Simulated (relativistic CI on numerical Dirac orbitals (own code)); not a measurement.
**Line list: Forbidden lines, Pa XX**

Calculated at this level of theory: Dirac-Coulomb-Breit CI, orbitals from a KLI potential per configuration, model QED (radiative potential, 1s self-energy scaled to tabulated hydrogen-like ionisation energies), unscaled Slater integrals (own radial code, finite nucleus).

Configuration list (outside the closed core [Kr] 4d10 4f14): 5s2.5p6.5d4, 5s2.5p6.5d3.5f, 5s2.5p5.5d5, 5s2.5p6.5d3.6s, 5s2.5p6.5d3.5g, 5s.5p6.5d5, 5s2.5p6.5d3.6p, 5s2.5p5.5d4.5f, 5s2.5p6.5d2.5f.6s, 5s2.5p6.5d2.6s.6p, 5s2.5p6.5d3.6d, 5s2.5p5.5d4.5g, 5s.5p6.5d4.5f, 5s2.5p5.5d4.6s, 5s2.5p6.5d3.7s, 5s2.5p6.5d3.6f, 5s2.5p6.5d3.7p, 5s2.5p6.5d3.8s, 5s2.5p6.5d2.5f2, 5s2.5p6.5d.5f3, 5s2.5p6.5d.5f2.6s, 5s2.5p6.5d.5f2.5g, 5s2.5p6.5d.5f2.6p, 5s2.5p6.5d2.6s2, 5s2.5p6.5d.5f.6s2, 5s2.5p6.5d.5g.6s2, 5s2.5p6.5d.6s2.6p, 5p6.5d6, 5p5.5d7, 5s2.5p6.5d2.6p2, 5s2.5p6.5d.5f.6p2, 5s2.5p6.5d.6s.6p2, 5s2.5p6.5d.5g.6p2, 5s2.5p6.5d.6p3. Double excitations out of closed p, d and f shells are left out; levels of such configurations are missing from the list, as are those of other unlisted configurations, and high levels can miss mixing partners. These lack a partner that the ground configuration has and come out too high: 5s2.5p5.5d4.5f, 5s2.5p6.5d3.6d, 5s2.5p5.5d4.5g, 5s.5p6.5d4.5f, 5s2.5p5.5d4.6s.

| λ vac (nm) | Lower | Upper | Type | A (s⁻¹) | E lower (cm⁻¹) | E upper (cm⁻¹) |
| --- | --- | --- | --- | --- | --- | --- |
| 73.625 | 5s2.5p6.5d4 5D_2 [3] | 5s2.5p6.5d4 3F_3 [19] | M1 | 6.48e+02 | 79837.8 | 215660.5 |
| 74.966 | 5s2.5p6.5d4 5D_2 [7] | 5s2.5p6.5d4 3P_1 [29] | M1 | 3.58e+03 | 135802.1 | 269196.3 |
| 77.066 | 5s2.5p6.5d4 5D_3 [9] | 5s2.5p6.5d4 3F_3 [28] | M1 | 1.04e+03 | 139433.6 | 269191.9 |
| 92.028 | 5s2.5p6.5d4 5D_2 [3] | 5s2.5p6.5d4 3F_2 [16] | M1 | 2.39e+03 | 79837.8 | 188500.8 |
| 92.950 | 5s2.5p6.5d4 5D_4 [8] | 5s2.5p6.5d4 1F_3 [26] | M1 | 1.48e+03 | 136792.4 | 244376.6 |
| 94.622 | 5s2.5p6.5d4 5D_3 [5] | 5s2.5p6.5d4 3F_4 [17] | M1 | 2.48e+03 | 86913.2 | 192596.5 |
| 95.290 | 5s2.5p6.5d4 5D_3 [9] | 5s2.5p6.5d4 1F_3 [26] | M1 | 1.31e+03 | 139433.6 | 244376.6 |
| 98.032 | 5s2.5p6.5d4 5D_3 [9] | 5s2.5p6.5d4 3F_2 [25] | M1 | 4.17e+03 | 139433.6 | 241441.1 |
| 98.437 | 5s2.5p6.5d4 5D_3 [5] | 5s2.5p6.5d4 3F_2 [16] | M1 | 8.08e+03 | 86913.2 | 188500.8 |
| 107.59 | 5s2.5p6.5d4 5D_0 [6] | 5s2.5p6.5d4 3D_1 [21] | M1 | 8.04e+03 | 131866.4 | 224811.0 |
| 112.35 | 5s2.5p6.5d4 5D_2 [7] | 5s2.5p6.5d4 3D_1 [21] | M1 | 8.04e+03 | 135802.1 | 224811.0 |
| 112.42 | 5s2.5p6.5d4 5D_4 [8] | 5s2.5p6.5d4 3G_5 [22] | M1 | 1.22e+03 | 136792.4 | 225747.0 |
| 114.34 | 5s2.5p6.5d4 3P_1 [11] | 5s2.5p6.5d4 3F_2 [25] | M1 | 2.15e+03 | 153984.7 | 241441.1 |
| 117.63 | 5s2.5p6.5d4 5D_2 [3] | 5s2.5p6.5d4 3D_2 [15] | M1 | 1.21e+03 | 79837.8 | 164849.7 |
| 121.81 | 5s2.5p6.5d4 3F_4 [4] | 5s2.5p6.5d4 3F_3 [13] | M1 | 3.51e+03 | 80276.1 | 162368.8 |
| 121.94 | 5s2.5p6.5d4 3F_3 [13] | 5s2.5p6.5d4 1F_3 [26] | M1 | 3.84e+03 | 162368.8 | 244376.6 |
| 122.67 | 5s2.5p6.5d4 3G_4 [14] | 5s2.5p6.5d4 1F_3 [26] | M1 | 1.38e+03 | 162858.2 | 244376.6 |
| 123.92 | 5s2.5p6.5d4 3F_2 [16] | 5s2.5p6.5d4 3P_1 [29] | M1 | 3.65e+03 | 188500.8 | 269196.3 |
| 123.93 | 5s2.5p6.5d4 3F_2 [16] | 5s2.5p6.5d4 3F_3 [28] | M1 | 2.41e+03 | 188500.8 | 269191.9 |
| 125.05 | 5s2.5p6.5d4 3H_5 [10] | 5s2.5p6.5d4 1I_6 [23] | M1 | 3.84e+03 | 148269.0 | 228235.0 |
| 125.22 | 5s2.5p6.5d4 5D_2 [7] | 5s2.5p6.5d4 3F_3 [19] | M1 | 8.82e+03 | 135802.1 | 215660.5 |
| 125.74 | 5s2.5p6.5d4 3D_2 [15] | 5s2.5p6.5d4 1F_3 [26] | M1 | 1.85e+03 | 164849.7 | 244376.6 |
| 126.47 | 5s2.5p6.5d4 3F_3 [13] | 5s2.5p6.5d4 3F_2 [25] | M1 | 4.14e+03 | 162368.8 | 241441.1 |
| 126.65 | 5s2.5p6.5d4 5D_4 [8] | 5s2.5p6.5d4 1G_4 [20] | M1 | 9.21e+03 | 136792.4 | 215750.7 |
| 126.78 | 5s2.5p6.5d4 5D_1 [2] | 5s2.5p6.5d4 5D_2 [7] | M1 | 8.45e+03 | 56925.8 | 135802.1 |
| 129.07 | 5s2.5p6.5d4 3H_5 [10] | 5s2.5p6.5d4 3G_5 [22] | M1 | 2.25e+03 | 148269.0 | 225747.0 |
| 130.56 | 5s2.5p6.5d4 3F_4 [17] | 5s2.5p6.5d4 3F_3 [28] | M1 | 3.52e+03 | 192596.5 | 269191.9 |
| 130.56 | 5s2.5p6.5d4 3D_2 [15] | 5s2.5p6.5d4 3F_2 [25] | M1 | 3.13e+03 | 164849.7 | 241441.1 |
| 131.03 | 5s2.5p6.5d4 5D_3 [9] | 5s2.5p6.5d4 1G_4 [20] | M1 | 3.48e+03 | 139433.6 | 215750.7 |
| 131.19 | 5s2.5p6.5d4 5D_3 [9] | 5s2.5p6.5d4 3F_3 [19] | M1 | 6.05e+03 | 139433.6 | 215660.5 |
| 131.67 | 5s2.5p6.5d4 5D_3 [5] | 5s2.5p6.5d4 3G_4 [14] | M1 | 1.17e+03 | 86913.2 | 162858.2 |
| 133.44 | 5s2.5p6.5d4 5D_1 [2] | 5s2.5p6.5d4 5D_0 [6] | M1 | 1.69e+04 | 56925.8 | 131866.4 |
| 134.87 | 5s2.5p6.5d4 5D_2 [3] | 5s2.5p6.5d4 3P_1 [11] | M1 | 6.82e+03 | 79837.8 | 153984.7 |
| 135.95 | 5s2.5p6.5d4 3H_6 [12] | 5s2.5p6.5d4 1I_6 [23] | M1 | 3.11e+03 | 154677.0 | 228235.0 |
| 140.71 | 5s2.5p6.5d4 3H_6 [12] | 5s2.5p6.5d4 3G_5 [22] | M1 | 1.52e+03 | 154677.0 | 225747.0 |
| 141.19 | 5s2.5p6.5d4 3P_1 [11] | 5s2.5p6.5d4 3D_1 [21] | M1 | 4.01e+03 | 153984.7 | 224811.0 |
| 147.07 | 5s2.5p6.5d4 3F_4 [4] | 5s2.5p6.5d4 3H_5 [10] | M1 | 2.97e+03 | 80276.1 | 148269.0 |
| 159.01 | 5s2.5p6.5d4 3G_4 [14] | 5s2.5p6.5d4 3G_5 [22] | M1 | 2.72e+03 | 162858.2 | 225747.0 |
| 167.80 | 5s2.5p6.5d4 5D_2 [3] | 5s2.5p6.5d4 5D_3 [9] | M1 | 2.44e+03 | 79837.8 | 139433.6 |
| 175.67 | 5s2.5p6.5d4 3P_0 [1] | 5s2.5p6.5d4 5D_1 [2] | M1 | 5.05e+03 | 0.0 | 56925.8 |
| 176.94 | 5s2.5p6.5d4 3F_4 [4] | 5s2.5p6.5d4 5D_4 [8] | M1 | 4.68e+03 | 80276.1 | 136792.4 |
| 178.69 | 5s2.5p6.5d4 5D_2 [3] | 5s2.5p6.5d4 5D_2 [7] | M1 | 1.87e+03 | 79837.8 | 135802.1 |
| 179.20 | 5s2.5p6.5d4 5D_4 [8] | 5s2.5p6.5d4 3F_4 [17] | M1 | 1.32e+03 | 136792.4 | 192596.5 |
| 190.40 | 5s2.5p6.5d4 5D_3 [5] | 5s2.5p6.5d4 5D_3 [9] | M1 | 3.12e+03 | 86913.2 | 139433.6 |
| 200.48 | 5s2.5p6.5d4 5D_3 [5] | 5s2.5p6.5d4 5D_4 [8] | M1 | 6.24e+02 | 86913.2 | 136792.4 |

Terms are leading LS components. Brackets give the number of a level in order of energy, since labels repeat. The list gives strong lines, with weight on those to low levels, among the lowest 400 of 11259 levels, so that lines to higher ones, which can be the strongest, are missing. Levels whose partners in the same complex of configurations lie outside the list can be far off, and so can their lines. Rates are taken at the computed energies, electric ones in the length gauge.

At this charge energies of transitions that change n are usually good to better than 1 %, and those within a shell (Δn = 0) to a few per cent. Terms inside the open d or f shell come out 10 to 20 % too wide with unscaled integrals.

LS names give the leading component of a level, which can be under half, so a name can repeat, a term be missing and a line seem to break the LS rules.

Timing: the calculation behind this needed 16 s on one thread of Intel Xeon 6975P-C (Granite Rapids). The host was shared with other jobs, which can slow a run.
